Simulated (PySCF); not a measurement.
A mixed set of molecules.

All values: CAM-B3LYP/def2-SVPD (PySCF) at PBE0-D3(BJ)/def2-SVP geometries, gas phase, one conformer each. Core orbitals are frozen in the response; Δα² is half the sum of the squared differences of the principal polarisabilities. The calculation is non-relativistic, for gallium too.

(1) Rank by HOMO energy, highest first.
A. `c1c(cccc1Cl)N`
B. `[O+]#[C-]->[Ga]([Cl])([Cl])[Cl]`
C. `[Li][SH]`
D. `[SiH3][SiH2]C1CCC1`

(2) Rank by HOMO–LUMO gap, highest first.
A. `[SiH3][SiH2]C1CCC1`
B. `[SH][Li]`
C. `Nc1cccc(Cl)c1`
D. `[O+]#[C-]->[Ga]([Cl])([Cl])[Cl]`

(3) Rank by vertical ionisation energy (ΔSCF), lowest first.
A. `NC1=CC(Cl)=CC=C1`
B. `[O+]#[C-]->[Ga]([Cl])([Cl])[Cl]`
C. `[SiH3][SiH2]C1CCC1`

Answers

(1) C (-6.99 eV), A (-7.41 eV), D (-8.96 eV), B (-10.54 eV).

(2) A (10.10 eV), D (8.91 eV), C (8.00 eV), B (5.99 eV).

(3) A (8.08 eV), C (9.58 eV), B (11.49 eV).

All values together:

```json
{"SMILES": "[SiH3][SiH2]C1CCC1", "formula": "C4H12Si2", "μ (D)": "1.07", "HOMO (eV)": "-8.96", "LUMO (eV)": "1.14", "α (Å³)": "15.48", "Δα (Å³)": "4.73", "electrons": "64", "α per electron (Å³)": "0.242", "ΔSCF removal energy (eV)": "9.58"}
{"SMILES": "[O+]#[C-]->[Ga]([Cl])([Cl])[Cl]", "formula": "CCl3GaO", "μ (D)": "2.98", "HOMO (eV)": "-10.54", "LUMO (eV)": "-1.63", "α (Å³)": "11.90", "Δα (Å³)": "0.86", "electrons": "96", "α per electron (Å³)": "0.124", "ΔSCF removal energy (eV)": "11.49"}
{"SMILES": "[Li][SH]", "formula": "HLiS", "μ (D)": "7.05", "HOMO (eV)": "-6.99", "LUMO (eV)": "-1.00", "α (Å³)": "5.74", "Δα (Å³)": "1.14", "electrons": "20", "α per electron (Å³)": "0.287", "ΔSCF removal energy (eV)": "8.19"}
{"SMILES": "Nc1cccc(Cl)c1", "formula": "C6H6ClN", "μ (D)": "3.06", "HOMO (eV)": "-7.41", "LUMO (eV)": "0.59", "α (Å³)": "13.85", "Δα (Å³)": "8.91", "electrons": "66", "α per electron (Å³)": "0.210", "ΔSCF removal energy (eV)": "8.08"}
```

Conformers: `[SiH3:1][SiH2:2][CH:3]1[CH2:4][CH2:5][CH2:6]1` with Si1–Si2–C3–C4 -67°.

Cost: 4 timed runs behind this (TDDFT CAM-B3LYP/def2-SVPD; inputs of 3 to 18 atoms) took 3 s to 3.2 min of wall time each, on one thread of Intel Xeon Platinum 8259CL or Intel Xeon Platinum 8375C (where recorded). Some hosts were shared with other jobs.
